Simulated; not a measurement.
A set of 12 reactions (substitution), with CCSD(T)/CBS values in kJ/mol:

```tsv
reaction	ΔE
`C[Si@H](O)[Si@H](O)F` + `B[TeH]` → `B[Te]C` + `O[SiH2][SiH](O)F`	34.3
`C[Si](C)(N)S` + `[CH3][SnH]([NH2])[OH]` → `C[O][SnH]([CH3])[NH2]` + `C[SiH](N)S`	110.1
`NC(F)[SiH2]Cl` + H₂S → `NC(S)[SiH2]Cl` + H–F	-18.5
`C=CCCC=C` + `Cl[SiH2][NH][GeH3]` → `C=C[N]([GeH3])[SiH2]Cl` + `C=CCC`	10.5
`N#[C][AlH][Cl]` + `[OH][GaH2]` → `N#C[O][GaH2]` + `[AlH2][Cl]`	127.2
`N=CC[SiH3]` + CH₃OH → `COCC=N` + SiH₄	74.1
`BC=S` + CH₃SH → `CSC=S` + BH₃	28.8
`BOCCS` + H₂S → `SCCS` + `BO`	-31.5
`CC1(C)BN1` + `O[SiH2]N[SiH2]Cl` → `CO[SiH2]N[SiH2]Cl` + `CC1BN1`	65.6
`CO[Si](O)(F)F` + `[NH2][Al]([OH])[SH]` → `C[NH][Al]([OH])[SH]` + `O[Si](O)(F)F`	-11.7
`C=CCN` + `OBO` → `C=COBO` + CH₃NH₂	46.4
`[CH3][Sb]([NH2])[OH]` + `O[Si](O)(F)F` → `CO[Si](O)(F)F` + `[NH2][SbH][OH]`	98.9
```

Gas-phase electronic energies from the program, PBE0-D4/def2-TZVP geometries. CCSD(T)/CBS is the MP2 limit (def2-TZVPP, def2-QZVPP) plus CCSD(T) − MP2 in def2-TZVPP, frozen cores. This one scheme is used for every species. Functionals use def2-TZVPP. B3LYP here is the variant with VWN-RPA as its local correlation; programs differ in this. def2 core potentials past Kr. For Ga, Ge, Sb, Sn, Te outer-core shells are correlated without core-valence functions, which leaves a few kJ/mol of doubt a bond. Scalar relativity is left out up to krypton. One conformer a species, not always the lowest. Close contacts that the SMILES don't draw, and that count in the energies: S···B 2.17 Å in `BC=S`.

Question: Give the mean, mean absolute and largest difference (level minus CCSD(T)/CBS, kJ/mol) for: PBE-D4, r2SCAN-D4, PBE0-D4, B3LYP-D4, ωB97X-V, PBE0, B3LYP, MP2/def2-TZVPP, SCS-MP2/def2-TZVPP, CCSD/def2-TZVPP, CCSD(T)/def2-TZVPP, HF/def2-QZVPP, MP2/CBS(def2), CCSD/CBS(def2). (Estimate.)

Answer: The calculation gave: 
```csv
level,mean,mean absolute,largest
PBE-D4,-4.4,7.7,-29.1
r2SCAN-D4,-1.9,6.6,-21.1
PBE0-D4,-3.2,6.2,-26.9
B3LYP-D4,-4.7,9.8,-22.0
ωB97X-V,-2.7,8.4,19.4
PBE0,-2.2,6.7,-26.5
B3LYP,-2.9,10.7,29.9
MP2/def2-TZVPP,-0.2,3.3,-6.7
SCS-MP2/def2-TZVPP,-1.8,2.7,-8.0
CCSD/def2-TZVPP,-0.2,4.7,10.8
CCSD(T)/def2-TZVPP,-0.7,3.4,-6.9
HF/def2-QZVPP,-3.3,16.7,34.2
MP2/CBS(def2),0.5,6.6,-13.4
CCSD/CBS(def2),0.5,1.6,4.1
```

The largest T1 diagnostic in the set is 0.021, for `BC=S` (customary mark 0.02).

CCSD(T)/CBS is a level of theory with its own doubt, and the functionals carry their triple-zeta basis error, so these figures describe this set and don't rank the functionals.

Wall times of runs on species here (2 to 16 atoms): PBE-D4/def2-TZVPP single point (45 runs), 0.2 to 7.5 s each on 2 to 4 threads, plus one NVIDIA H100 GPU for 4 of the runs; r2SCAN-D4/def2-TZVPP single point (45 runs), 0.45 to 10 s each on 2 to 4 threads, plus one NVIDIA H100 GPU for 4 of the runs; MP2/def2-QZVPP single point (31 runs), 3.5 to 38 s each on 2 to 4 threads, plus one NVIDIA H100 GPU for 5 of the runs; PBE0-D4/def2-TZVP vibrational analysis (33 runs), 1.2 s to 10 min each on 2 to 4 threads, plus one NVIDIA H100 GPU for 2 of the runs. They ran on various AMD EPYC, Arm Neoverse and Intel Xeon processors (where recorded). Some hosts and some GPUs were shared with other jobs. The program was a development build.
